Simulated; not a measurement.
A nudged elastic band was laid between two geometries of FH3Si + H4OSi (11 atoms, charge 0, multiplicity 1).

Computed with an electronic-structure code, RKS PBE0-D4/def2-SVP.

```yaml
movable_images: 5
climbing_image: yes
spring: 5.0 eV/Å²
optimiser: quadratic models (default)
start_path: through a guess of the saddle point
force_threshold: 0.05 eV/Å
iteration_limit: 60
end_points: relaxed
```

First end point:

```xyz
11
Properties=species:S:1:pos:R:3
Si 0.547 0.071 -0.160
H 0.143 -1.355 -0.062
H 2.007 0.208 0.104
F -0.210 0.917 1.029
H 0.199 0.673 -1.472
O -2.515 0.165 -0.147
Si -3.430 -1.116 0.403
H -2.617 -2.060 1.236
H -4.592 -0.657 1.229
H -3.930 -1.825 -0.806
H -2.067 0.701 0.522
```

Last end point:

```xyz
11
Properties=species:S:1:pos:R:3
Si -0.032 -0.287 -0.634
H -1.404 1.680 1.909
H 1.192 -0.643 0.124
F -0.421 1.249 -0.269
H 0.161 -0.347 -2.105
O -1.259 -1.264 -0.172
Si -2.887 -1.520 0.055
H -3.103 -2.985 0.208
H -3.347 -0.810 1.282
H -3.654 -1.023 -1.126
H -1.711 1.671 2.606
```

Task: Which bonds break or form, and what moves?

Result: Bonds broken: Si1–H2, O6–H11. Bonds formed: Si1–O6, H2–H11. FH3Si + H4OSi becomes FH5OSi2 + H2.

Task: Give the energies along the band, and the barrier.

Result: It converged. The highest image is number 3 of 0 to 6, 1.19 eV above the first end and 1.96 eV above the last; the last end lies 0.77 eV below the first. Neighbouring images differ by up to 1.9 eV, so the band resolves the path poorly. A vibrational analysis at the climbing image gives one clearly imaginary mode, 1163i cm⁻¹: a first-order saddle point. The orbitals stay closed-shell, which can raise the energy where a bond breaks towards radicals; this wasn't checked here.

```csv
image,path coordinate (Å),energy (eV),Si1–H2 (Å),O6–H11 (Å),Si1–O6 (Å)
0,0.00,0.00,1.49,0.97,3.06
1,3.54,0.01,1.48,0.97,3.16
2,7.07,0.06,1.49,0.96,2.77
3,10.61,1.19,1.72,1.11,1.84
4,13.37,-0.75,4.04,2.57,1.64
5,16.13,-0.75,4.01,2.58,1.64
6,18.89,-0.77,3.50,4.07,1.64
```

Task: What is the geometry of the highest image?

Result: 
```xyz
11
Properties=species:S:1:pos:R:3:forces:R:3
Si -0.051 -0.163 -0.036 0.00 0.00 0.02
H 0.005 0.325 1.611 0.01 0.00 -0.01
H 0.314 1.217 -0.449 0.00 0.00 0.00
F -0.677 -0.721 -1.476 -0.01 -0.01 -0.01
H 1.007 -1.176 0.208 0.00 0.00 0.00
O -1.703 -0.457 0.722 0.00 0.04 0.01
Si -3.249 -0.767 0.052 0.00 -0.01 0.00
H -3.228 -2.113 -0.570 0.00 0.00 0.00
H -4.191 -0.720 1.203 0.00 0.00 0.00
H -3.569 0.298 -0.934 0.00 0.00 0.00
H -1.126 -0.002 1.548 -0.01 -0.03 -0.01
```

The band took 37 iterations and about 10 core-minutes.

Time of the run: 5.3 min on 2 threads of Arm Neoverse V2, on a shared host, peak memory 0.21 GiB.
